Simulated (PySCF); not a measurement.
## Simulated absorption spectrum

Species: C5H10NP.
Atom-mapped SMILES: `[CH3:1][P:2]1(=[NH:3])[CH2:4][CH:5]=[CH:6][CH2:7]1` (hydrogens: H8, H9, H10 on C1; H11 on N3; H12, H13 on C4; H14 on C5; H15 on C6; H16, H17 on C7)

Computed with TDDFT wB97X-D/def2-SVPD, vertical, gas phase, core orbitals frozen in the response in PySCF. The structure is a single GFN2-xTB conformer in the gas phase; no vibrational or solvent corrections.

Computed states:

| state | E (eV) | f |
| --- | --- | --- |
| S1 | 5.97 | 0.021 |
| S2 | 6.11 | 0.021 |
| S3 | 6.80 | 0.019 |
| S4 | 6.85 | 0.044 |
| S5 | 7.06 | 0.0094 |
| S6 | 7.12 | 0.0000 |
| S7 | 7.33 | 0.059 |
| S8 | 7.39 | 0.075 |

Broadening: Gaussians 0.3 eV wide at half height, area fixed by f = 4.319×10⁻⁹ ∫ε dν̃. The width is an assumption, not a result. The curve ends short of the highest state used, and states not computed would add to its high-energy end.

(1) What does the envelope look like, and where are its maxima?

(2) On this curve, what absorbance would a 10⁻³ mol/L sample give at 193 nm over a 1 cm path?

(3) Coming from long wavelengths, where does ε first pass 100 L mol⁻¹ cm⁻¹?

## Answers

(1) 
```
E (eV)  ε (L mol⁻¹ cm⁻¹)
  5.52                 3
  5.58                17
  5.63                52
  5.69               170
  5.74               385
  5.80               853
  5.85              1425
  5.91              2224
  5.96              2823
  6.02              3240
  6.07              3227
  6.13              2786
  6.18              2179
  6.24              1384
  6.29               824
  6.35               374
  6.40               182
  6.46               137
  6.52               310
  6.57               706
  6.63              1620
  6.68              2762
  6.74              4320
  6.79              5351
```

Maxima: 205 nm (6.04 eV), ε about 3300, made up of S1 (51%) and S2 (49%) (ε in L mol⁻¹ cm⁻¹; maxima over ε = 5, shares over 10%). At its high-energy end, 6.79 eV, the curve is still rising (ε about 5400, from S3 and S4).

(2) 193 nm is 6.424 eV, where ε is about 140 L mol⁻¹ cm⁻¹, so A = ε c l ≈ 0.14 (Beer–Lambert, with the gas-phase spectrum and the assumed width).

(3) At about 219 nm (5.66 eV), 0.31 eV below S1.

Timing: the TDDFT wB97X-D/def2-SVPD run behind this (17 atoms in its input) took 86 s of wall time on one thread of Arm Neoverse N1, with a peak memory of 0.94 GiB. The host was shared with other jobs, which can slow a run.
